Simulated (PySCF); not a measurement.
Ground-state electric properties of a mixed set of molecules.

All values: CAM-B3LYP/def2-SVPD (PySCF) at PBE0-D3(BJ)/def2-SVP geometries, gas phase, one conformer each. Core orbitals are frozen in the response; Δα² is half the sum of the squared differences of the principal polarisabilities.

Question: Rank by polarisability anisotropy Δα, highest first.
A. AlMe2(guanMe) (`CN(C)C1[N](C)[Al]([CH3])([CH3])<-[N]=1C`)
B. `[CH2:1]=[C:2]([CH3:3])[CH2:4][C:5]#[C:6][SiH2:7][S:8][SiH3:9]` with C1–C2–C4–C5 121°, C6–Si7–S8–Si9 -49°
C. `[CH2:1]=[C:2]([CH3:3])[Si@@H:4]([C:5]#[C:6][SiH3:7])[S:8][CH3:9]` with C1–C2–Si4–C5 -4°, C2–Si4–S8–C9 -60°
D. `[SiH3:1][CH2:2][CH2:3][SiH2:4][c:5]1[cH:6][cH:7][cH:8][s:9]1` with Si1–C2–C3–Si4 180°, C2–C3–Si4–C5 179°, C3–Si4–C5–C6 106°
E. `[SiH3:1][CH2:2][C:3]1=[CH:4][CH2:5][c:6]2[cH:7][cH:8][cH:9][cH:10][c:11]21` with Si1–C2–C3–C4 -99°

Answer: E (10.22 Å³), D (8.98 Å³), C (7.78 Å³), B (7.09 Å³), A (4.69 Å³).

Question: Rank by dipole moment, highest first.
A. `[CH:1]#[C:2][Si@@H:3]([S:4][SiH3:5])[CH:6]1[CH2:7][CH2:8][CH2:9]1` with C2–Si3–S4–Si5 -50°, C2–Si3–C6–C7 172°, Si3–C6–C7–C8 -99°, C6–C7–C8–C9 -16°, C7–C8–C9–C6 16°, Si3–C6–C9–C8 99°
B. `[SiH3:1][CH2:2][CH2:3][SiH2:4][c:5]1[cH:6][cH:7][cH:8][s:9]1` with Si1–C2–C3–Si4 180°, C2–C3–Si4–C5 179°, C3–Si4–C5–C6 106°
C. `[CH2:1]=[C:2]([CH3:3])[Si@@H:4]([C:5]#[C:6][SiH3:7])[S:8][CH3:9]` with C1–C2–Si4–C5 -4°, C2–Si4–S8–C9 -60°
D. AlMe2(guanMe), `CN(C)C1[N](C)[Al]([CH3])([CH3])<-[N]=1C`
E. `[CH2:1]=[C:2]([CH3:3])[CH2:4][C:5]#[C:6][SiH2:7][S:8][SiH3:9]` with C1–C2–C4–C5 121°, C6–Si7–S8–Si9 -49°

Answer: D (4.93 D), E (2.25 D), C (1.85 D), A (1.48 D), B (0.95 D).

Question: Rank by HOMO–LUMO gap, highest first.
A. `C=C(C)CC#C[SiH2]S[SiH3]`
B. `C=C(C)[Si@@H](C#C[SiH3])SC`
C. `C#C[Si@@H](S[SiH3])C1CCC1`
D. `c12CC=C(c2cccc1)C[SiH3]`

Answer: C (9.04 eV), A (8.90 eV), B (8.33 eV), D (7.66 eV).

All values together:

```
                                 SMILES    formula  μ (D)  HOMO (eV)  LUMO (eV)  α (Å³)  Δα (Å³)  electrons  α per electron (Å³)  ΔSCF removal energy (eV)
CN(C)C1[N](C)[Al]([CH3])([CH3])<-[N]=1C  C7H18AlN3   4.93      -7.68       0.76   19.99     4.69         94                0.213                         –
                C=C(C)CC#C[SiH2]S[SiH3]  C6H12SSi2   2.25      -8.57       0.33   21.57     7.09         92                0.234                      9.21
                  [SiH3]CC1=CCc2ccccc21   C10H12Si   0.82      -7.36       0.30   20.94    10.22         86                0.244                         –
             C=C(C)[Si@@H](C#C[SiH3])SC  C6H12SSi2   1.85      -8.20       0.13   21.93     7.78         92                0.238                      8.84
              C#C[Si@@H](S[SiH3])C1CCC1  C6H12SSi2   1.48      -8.57       0.47   20.78     6.93         92                0.226                      9.19
                  [SiH3]CC[SiH2]c1cccs1  C6H12SSi2   0.95      -8.15       0.23   21.34     8.98         92                0.232                      8.70
```

Conformers: `CN(C)C1[N](C)[Al]([CH3])([CH3])<-[N]=1C`; `[CH2:1]=[C:2]([CH3:3])[CH2:4][C:5]#[C:6][SiH2:7][S:8][SiH3:9]` with C1–C2–C4–C5 121°, C6–Si7–S8–Si9 -49°; `[SiH3:1][CH2:2][C:3]1=[CH:4][CH2:5][c:6]2[cH:7][cH:8][cH:9][cH:10][c:11]21` with Si1–C2–C3–C4 -99°; `[CH2:1]=[C:2]([CH3:3])[Si@@H:4]([C:5]#[C:6][SiH3:7])[S:8][CH3:9]` with C1–C2–Si4–C5 -4°, C2–Si4–S8–C9 -60°; `[CH:1]#[C:2][Si@@H:3]([S:4][SiH3:5])[CH:6]1[CH2:7][CH2:8][CH2:9]1` with C2–Si3–S4–Si5 -50°, C2–Si3–C6–C7 172°, Si3–C6–C7–C8 -99°, C6–C7–C8–C9 -16°, C7–C8–C9–C6 16°, Si3–C6–C9–C8 99°; `[SiH3:1][CH2:2][CH2:3][SiH2:4][c:5]1[cH:6][cH:7][cH:8][s:9]1` with Si1–C2–C3–Si4 180°, C2–C3–Si4–C5 179°, C3–Si4–C5–C6 106°.

A dash marks a removal energy that wasn't run or isn't settled.

Timing: 6 timed runs behind this (TDDFT CAM-B3LYP/def2-SVPD; inputs of 21 to 29 atoms) took 1.9 to 22 min of wall time each (median 11 min), on 1 to 2 threads of various Arm Neoverse and Intel Xeon processors. The hosts were shared with other jobs.
